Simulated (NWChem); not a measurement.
|  | SMILES | formula | geometry optimised at |
|---|---|---|---|
| A | C=C=CO[SiH3] | C3H6OSi | PBE0/def2-SVP |
| B | [CdH2] | CdH2 | PBE0/def2-SVP |
| C | [TeH2] | H2Te | PBE0/def2-SVP |
| D | [MgH2] | MgH2 | PBE0/def2-SVP |

Problem. Rank by vertical ionisation energy (ΔSCF), lowest first, as NWChem gives it at PBE/def2-SVP; def2 core potentials past Kr. Flexible species stand in one conformer each, which need not be the lowest.

Solution. A (8.55 eV), C (8.91 eV), D (9.43 eV), B (10.12 eV)
